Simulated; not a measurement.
`OCOB[SiH3]` + `CN[SiH2]O` → `CN([SiH3])[SiH2]O` + `BOCO`  (cleavage of the Si–B bond)

Computed with an electronic-structure code on PBE0-D4/def2-TZVP structures; ΔE is electronic, products minus reactants. CBS: MP2 limit from def2 TZ/QZ plus the TZ coupled-cluster correction, frozen cores. Functionals use def2-TZVPP. B3LYP here is the variant with VWN-RPA as its local correlation; programs differ in this. Each species was taken in one conformer, which may not be the lowest.

(1) Is it downhill or uphill in electronic energy at CCSD(T)/CBS, and by how much? (An estimate is asked.)

(2) What do these levels give: r2SCAN-D4, PBE0-D4, B3LYP-D4, PBE, B3LYP, SCS-MP2/def2-QZVPP? (An estimate is asked.)

Largest T1 diagnostic among the species: 0.014.

## Answers

(1) The calculation gave: Downhill: ΔE = -18.2 kcal/mol.

(2) The program gave: r2SCAN-D4 -16.3, PBE0-D4 -15.3, B3LYP-D4 -17.7, PBE -13.2, B3LYP -16.8, SCS-MP2/def2-QZVPP -20.6 kcal/mol.

The D4 term adds −1.0 kcal/mol with B3LYP and −0.5 kcal/mol with PBE0; it sums over pairs of atoms, weighted by their polarisabilities, and B3LYP, whose exchange is more repulsive, gets the larger term. From PBE to PBE0 (25 % exact exchange), in def2-TZVPP and without D4, ΔE moves by −1.6 kcal/mol.

Wall-clock times of runs on species here: PBE0-D4/def2-TZVP vibrational analysis (3 runs), 2 to 2.4 min each. They ran on 2 to 4 threads of Arm Neoverse V2 or Intel Xeon Platinum 8375C. Shared hosts; development build.
